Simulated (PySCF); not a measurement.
Al₂F₆, singlet, at a GFN2-xTB geometry (such geometries of metal compounds can be far from the true shape); CCSD/STO-3G (PySCF).

Here is a job for PySCF.
```python
from pyscf import gto, scf, cc

mol = gto.M(
    atom='''
Al    1.353666    0.005266    0.007435
Al   -1.353666   -0.005266   -0.007435
F    -0.004636    1.173838    0.012601
F     2.028969   -0.007899    1.482192
F     2.045004    0.023748   -1.459817
F     0.004636   -1.173838   -0.012601
F    -2.045004   -0.023748    1.459817
F    -2.028969    0.007899   -1.482192
''',
    basis='sto-3g',
    charge=0,
    spin=0,
    verbose=4,
)

mf = scf.RHF(mol)
mf.kernel()

mycc = cc.CCSD(mf, frozen=17)
mycc.kernel()
print('E(CCSD) = %.10f' % mycc.e_tot)
```

Output, abridged:

```
PySCF version 2.14.0

[INPUT] verbose = 4
[INPUT] num. atoms = 8
[INPUT] num. electrons = 80
[INPUT] charge = 0
[INPUT] spin (= nelec alpha-beta = 2S) = 0
[INPUT] symmetry False subgroup None
[INPUT] Mole.unit = angstrom
[INPUT] Symbol           X                Y                Z      unit          X                Y                Z       unit  Magmom
[INPUT]  1 Al     1.353666000000   0.005266000000   0.007435000000 AA    2.558058004135   0.009951297772   0.014050113736 Bohr   0.0
[INPUT]  2 Al    -1.353666000000  -0.005266000000  -0.007435000000 AA   -2.558058004135  -0.009951297772  -0.014050113736 Bohr   0.0
[INPUT]  3 F     -0.004636000000   1.173838000000   0.012601000000 AA   -0.008760770313   2.218232334607   0.023812438896 Bohr   0.0
[INPUT]  4 F      2.028969000000  -0.007899000000   1.482192000000 AA    3.834195725233  -0.014926946658   2.800936944021 Bohr   0.0
[INPUT]  5 F      2.045004000000   0.023748000000  -1.459817000000 AA    3.864497483640   0.044877216006  -2.758654321984 Bohr   0.0
[INPUT]  6 F      0.004636000000  -1.173838000000  -0.012601000000 AA    0.008760770313  -2.218232334607  -0.023812438896 Bohr   0.0
[INPUT]  7 F     -2.045004000000  -0.023748000000   1.459817000000 AA   -3.864497483640  -0.044877216006   2.758654321984 Bohr   0.0
[INPUT]  8 F     -2.028969000000   0.007899000000  -1.482192000000 AA   -3.834195725233   0.014926946658  -2.800936944021 Bohr   0.0

nuclear repulsion = 600.06510178027
number of shells = 28
number of NR pGTOs = 144
number of NR cGTOs = 48
basis = sto-3g
ecp = {}

******** <class 'pyscf.scf.hf.RHF'> ********
method = RHF
initial guess = minao
damping factor = 0
level_shift factor = 0
DIIS = <class 'pyscf.scf.diis.CDIIS'>
diis_start_cycle = 1
diis_space = 8
diis_damp = 0
SCF conv_tol = 1e-09
SCF conv_tol_grad = None
SCF max_cycles = 50
direct_scf = True
direct_scf_tol = 1e-13
Set gradient conv threshold to 3.16228e-05
Initial guess from minao.
init E= -1066.32871318227
  HOMO = -0.77706675831546  LUMO = -0.0859156903688162  gap/eV = 18.80718
cycle= 1 E= -1066.46464436712  delta_E= -0.136  |g|= 0.684  |ddm|= 3.48
  HOMO = -0.321261393383331  LUMO = 0.357114189452927  gap/eV = 18.45954
cycle= 2 E= -1066.66066845257  delta_E= -0.196  |g|= 0.12  |ddm|= 1.25
  HOMO = -0.387363854005924  LUMO = 0.391491832739663  gap/eV = 21.19374
cycle= 3 E= -1066.66564465257  delta_E= -0.00498  |g|= 0.0267  |ddm|= 0.163
  HOMO = -0.385803442421363  LUMO = 0.393906935689526  gap/eV = 21.21700
cycle= 4 E= -1066.66612982241  delta_E= -0.000485  |g|= 0.0053  |ddm|= 0.0652
  HOMO = -0.386391366089236  LUMO = 0.394480754583112  gap/eV = 21.24861
cycle= 5 E= -1066.66615188782  delta_E= -2.21e-05  |g|= 0.00107  |ddm|= 0.0145
  HOMO = -0.386245543862338  LUMO = 0.394452488423276  gap/eV = 21.24388
cycle= 6 E= -1066.66615281425  delta_E= -9.26e-07  |g|= 0.00015  |ddm|= 0.00322
  HOMO = -0.386290404975531  LUMO = 0.394465564646231  gap/eV = 21.24545
cycle= 7 E= -1066.6661528302  delta_E= -1.6e-08  |g|= 2.03e-05  |ddm|= 0.000411
  HOMO = -0.38628968400883  LUMO = 0.394465760560933  gap/eV = 21.24544
cycle= 8 E= -1066.66615283052  delta_E= -3.17e-10  |g|= 4.85e-06  |ddm|= 5.59e-05
  HOMO = -0.386290217052859  LUMO = 0.394466088454921  gap/eV = 21.24546
Extra cycle  E= -1066.66615283054  delta_E= -1.89e-11  |g|= 2.21e-06  |ddm|= 1.04e-05
converged SCF energy = -1066.66615283054

******** <class 'pyscf.cc.ccsd.CCSD'> ********
CC2 = 0
CCSD nocc = 23, nmo = 31
frozen orbitals 17
max_cycle = 50
direct = 0
conv_tol = 1e-07
conv_tol_normt = 1e-05
diis_space = 6
diis_start_cycle = 0
diis_start_energy_diff = 1e+09
Init t2, MP2 energy = -1066.79575277628  E_corr(MP2) -0.129599945740566
Init E_corr(CCSD) = -0.129599945743114
cycle = 1  E_corr(CCSD) = -0.137353100178191  dE = -0.00775315444  norm(t1,t2) = 0.0683807
cycle = 2  E_corr(CCSD) = -0.147542717599022  dE = -0.0101896174  norm(t1,t2) = 0.019426
cycle = 3  E_corr(CCSD) = -0.14852071156445  dE = -0.000977993965  norm(t1,t2) = 0.00893431
cycle = 4  E_corr(CCSD) = -0.150121960374508  dE = -0.00160124881  norm(t1,t2) = 0.00301868
cycle = 5  E_corr(CCSD) = -0.150118494221541  dE = 3.46615297e-06  norm(t1,t2) = 0.000463281
cycle = 6  E_corr(CCSD) = -0.150105869910851  dE = 1.26243107e-05  norm(t1,t2) = 0.00020125
cycle = 7  E_corr(CCSD) = -0.150106533297562  dE = -6.63386711e-07  norm(t1,t2) = 4.84547e-05
cycle = 8  E_corr(CCSD) = -0.150107028199992  dE = -4.9490243e-07  norm(t1,t2) = 2.38721e-05
cycle = 9  E_corr(CCSD) = -0.150107174432034  dE = -1.46232042e-07  norm(t1,t2) = 1.13433e-05
cycle = 10  E_corr(CCSD) = -0.150107134360726  dE = 4.00713079e-08  norm(t1,t2) = 2.64385e-06
CCSD converged
E(CCSD) = -1066.816259964901  E_corr = -0.1501071343607257
E(CCSD) = -1066.8162599649
```
